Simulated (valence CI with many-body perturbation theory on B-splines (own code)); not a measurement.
**E1 line list for Bk XVII**

Method: valence CI with perturbative core correlation (CI+MBPT): three valence electrons over a frozen Dirac-Fock core [Xe] 4f14 5d10, a basis of 8 s, 8 p, 9 d, 9 f, 6 g, 3 h, 2 i functions for each j, with the one-electron correlation potential Σ1, the two-electron term Σ2, the three-electron term Σ3, Breit, model QED; selected CI, second order for the rest (own B-spline code, finite nucleus).

No measured spectrum was set against this ion. As an estimate, terms of the open shell hold to a few per cent of their energy, and close levels can change places; configurations with another count of f electrons can be misplaced by thousands of cm⁻¹. Core correlation moves these levels by up to 16000 cm⁻¹, and in measured spectra 5 to 20 % of such shifts remained as error; rates that hang on mixing are uncertain with them. The lowest computed level is not the ground level that NIST lists (2F°5/2, for many ions itself from theory).

Lines 151 to 200 of 219 in falling wavelength, among levels below 489050 cm⁻¹, chosen from the strongest by gf and those to the six lowest levels. Wavelengths and rates use the calculated energies, so an error of 5000 cm⁻¹ moves a line at 39.94 nm by 2 % and its rate by three times that or more. Electric multipoles are in the length gauge, E1 and E2 with the static RPA response of the core. Weak lines are less certain than strong ones. Lines between different terms over intervals too small for the method are left out, as are lines whose strength nearly cancels. Where a level lies close to another of its J and parity, the split of strength between their lines is uncertain. The highest levels of a list are the least certain.

Levels are named by their leading jj configuration (3d3/2^4 stands for four electrons in 3d with j = 3/2), which in mixed levels can hold well under half, so a name can repeat and another be missing. Letters in brackets count levels of one name in rising energy.

```
λ vac (nm)                          Upper                       Lower   A (s⁻¹)  S (a.u.)
     39.94  (5f5/2 5f7/2 6p1/2) J=7/2 [b]  (5f7/2 6s 6p1/2) J=7/2 [a]  2.17e+08  5.46e-02
     39.82  (5f5/2 5f7/2 6p1/2) J=9/2 [b]          (5f5/2^2 6s) J=9/2  1.74e+08  5.43e-02
     39.82     (5f5/2 6s 6p3/2) J=5/2 [b]          (6s^2 6p3/2) J=3/2  2.85e+07  5.33e-03
     39.47      (5f5/2 5f7/2 6p1/2) J=5/2  (5f5/2 6s 6p1/2) J=5/2 [b]  2.69e+08  4.89e-02
     39.36  (5f5/2 5f7/2 6p1/2) J=9/2 [a]      (5f5/2 6s 6p1/2) J=7/2  1.03e+07  3.09e-03
     39.30  (5f5/2 5f7/2 6p1/2) J=7/2 [a]      (5f5/2 6s 6p1/2) J=7/2  3.44e+07  8.25e-03
     39.23          (5f5/2^2 6p1/2) J=3/2  (5f5/2 6s 6p1/2) J=5/2 [a]  4.57e+07  5.45e-03
     39.20     (5f5/2 5f7/2 6s) J=5/2 [a]          (5f5/2 6s^2) J=5/2  1.45e+08  2.59e-02
     39.19  (5f5/2 5f7/2 6p1/2) J=7/2 [b]  (5f5/2 6s 6p1/2) J=5/2 [b]  2.34e+08  5.56e-02
     39.17             (5f7/2^2 6s) J=7/2          (5f7/2 6s^2) J=7/2  1.90e+07  4.51e-03
     38.99     (5f5/2 6s 6p3/2) J=3/2 [b]          (6s^2 6p3/2) J=3/2  1.66e+09  1.95e-01
     38.87          (5f5/2^2 6p1/2) J=7/2  (5f5/2 6s 6p1/2) J=5/2 [a]  8.29e+06  1.92e-03
     38.79      (5f5/2 5f7/2 6p1/2) J=5/2      (5f5/2 6s 6p1/2) J=7/2  9.21e+07  1.59e-02
     38.68     (5f5/2 5f7/2 6s) J=7/2 [b]          (5f5/2 6s^2) J=5/2  1.97e+08  4.50e-02
     38.67  (5f5/2 5f7/2 6p1/2) J=9/2 [b]      (5f5/2 6s 6p1/2) J=7/2  2.37e+07  6.78e-03
     38.52  (5f5/2 5f7/2 6p1/2) J=7/2 [b]      (5f5/2 6s 6p1/2) J=7/2  3.04e+06  6.85e-04
     38.27     (5f5/2 5f7/2 6s) J=3/2 [a]          (5f5/2 6s^2) J=5/2  1.80e+06  1.99e-04
     38.23         (5f7/2 6s 6p3/2) J=3/2          (6s^2 6p3/2) J=3/2  6.04e+08  6.66e-02
     38.18     (5f5/2 5f7/2 6s) J=5/2 [b]          (5f5/2 6s^2) J=5/2  8.14e+05  1.34e-04
     38.17             (5f7/2^2 6s) J=5/2          (5f7/2 6s^2) J=7/2  2.58e+07  4.25e-03
     37.87          (5f5/2 6p1/2^2) J=5/2  (5f5/2 6s 6p1/2) J=5/2 [a]  4.48e+08  7.21e-02
     37.34     (5f5/2 5f7/2 6s) J=3/2 [b]          (5f5/2 6s^2) J=5/2  2.70e+06  2.77e-04
     37.27  (5f5/2 5f7/2 6p1/2) J=7/2 [a]  (5f5/2 6s 6p1/2) J=5/2 [a]  1.36e+07  2.78e-03
     37.25             (5f5/2^2 6s) J=1/2          (6s^2 6p1/2) J=1/2  5.35e+08  2.73e-02
     36.99     (5f5/2 5f7/2 6s) J=3/2 [a]          (6s^2 6p1/2) J=1/2  2.07e+07  2.07e-03
     36.82      (5f5/2 5f7/2 6p1/2) J=5/2  (5f5/2 6s 6p1/2) J=5/2 [a]  7.29e+07  1.08e-02
     36.60      (5f5/2 5f7/2 6p1/2) J=3/2  (5f5/2 6s 6p1/2) J=5/2 [a]  5.67e+06  5.49e-04
     36.57  (5f5/2 5f7/2 6p1/2) J=7/2 [b]  (5f5/2 6s 6p1/2) J=5/2 [a]  8.21e+07  1.58e-02
     36.51             (5f7/2^2 6s) J=7/2          (5f5/2 6s^2) J=5/2  2.81e+06  5.39e-04
     36.43     (5f7/2 6s 6p3/2) J=5/2 [b]          (6s^2 6p3/2) J=3/2  1.57e+08  2.24e-02
     36.12     (5f5/2 5f7/2 6s) J=3/2 [b]          (6s^2 6p1/2) J=1/2  5.27e+07  4.90e-03
     35.63             (5f7/2^2 6s) J=5/2          (5f5/2 6s^2) J=5/2  3.46e+07  4.64e-03
     34.64         (5f5/2 5f7/2 6s) J=1/2          (6s^2 6p1/2) J=1/2  3.43e+06  1.41e-04
     34.31             (5f7/2^2 6s) J=3/2          (5f5/2 6s^2) J=5/2  7.19e+03  5.73e-07
     33.27             (5f7/2^2 6s) J=3/2          (6s^2 6p1/2) J=1/2  1.27e+06  9.20e-05
     30.46             (5f7/2^2 6s) J=1/2          (6s^2 6p1/2) J=1/2  2.08e+08  5.81e-03
     26.03     (5f5/2 6s 6p3/2) J=7/2 [a]          (5f7/2 6s^2) J=7/2  7.36e+08  5.12e-02
     26.01     (5f5/2 6s 6p3/2) J=5/2 [a]          (5f7/2 6s^2) J=7/2  1.39e+08  7.23e-03
     25.53         (5f5/2 6s 6p3/2) J=9/2          (5f7/2 6s^2) J=7/2  3.75e+06  3.08e-04
     25.33     (6s 6p1/2 6p3/2) J=3/2 [a]          (5f5/2 6s^2) J=5/2  1.95e+08  6.24e-03
     25.26         (6s 6p1/2 6p3/2) J=5/2          (5f7/2 6s^2) J=7/2  1.64e+09  7.81e-02
     24.83     (5f5/2 6s 6p3/2) J=7/2 [a]          (5f5/2 6s^2) J=5/2  1.03e+08  6.23e-03
     24.81     (5f5/2 6s 6p3/2) J=5/2 [a]          (5f5/2 6s^2) J=5/2  1.24e+09  5.59e-02
     24.76     (6s 6p1/2 6p3/2) J=3/2 [a]          (6s^2 6p1/2) J=1/2  7.00e+08  2.10e-02
     24.55     (5f7/2 6s 6p3/2) J=7/2 [a]          (5f7/2 6s^2) J=7/2  1.49e+09  8.73e-02
     24.44     (5f7/2 6s 6p3/2) J=5/2 [a]          (5f7/2 6s^2) J=7/2  2.40e+09  1.04e-01
     24.43     (5f5/2 6s 6p3/2) J=3/2 [a]          (5f5/2 6s^2) J=5/2  1.11e+09  3.20e-02
     24.24     (5f7/2 6s 6p3/2) J=9/2 [a]          (5f7/2 6s^2) J=7/2  1.04e+09  7.29e-02
     24.13         (6s 6p1/2 6p3/2) J=5/2          (5f5/2 6s^2) J=5/2  1.49e+09  6.19e-02
     23.90     (5f5/2 6s 6p3/2) J=3/2 [a]          (6s^2 6p1/2) J=1/2  1.22e+09  3.29e-02
```

The calculation behind this took 3.8 min of wall time on one thread of Arm Neoverse V1. The host was shared with other jobs, which can slow a run.
